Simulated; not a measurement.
Species: silicon monosulfide triplet, SiS, charge 0, multiplicity 3. 
Geometry from a B3LYP-D3(BJ)/def2-TZVP optimisation:
SMILES: S=[Si]
```xyz
2

Si     0.0000     0.0000    -1.1689
S      0.0000     0.0000     1.0227
```
Charge 0, spin multiplicity 3.

Property: vertical ionisation energy (to the doublet state of charge +1; each state is the SCF solution reached for its spin), in eV. Conventions: valence correlation only, UHF/UKS for unpaired electrons, spin-orbit terms neglected. No relativistic terms. CBS marks a two-point X^-3 extrapolation of the correlation energy; Hartree-Fock from the larger set.

CCSD(T)/CBS(aug-cc-pV(T+d)Z,aug-cc-pV(Q+d)Z) gives 7.42 eV.

Q: Another calculation gave 7.42 eV. Which level was it?
(A) wB97M-V/def2-TZVPD
(B) wB97X-V/def2-TZVPD
(C) r2SCAN/def2-TZVPD

A: B, wB97X-V/def2-TZVPD. The others give 7.18 (wB97M-V), 7.57 (r2SCAN) eV.
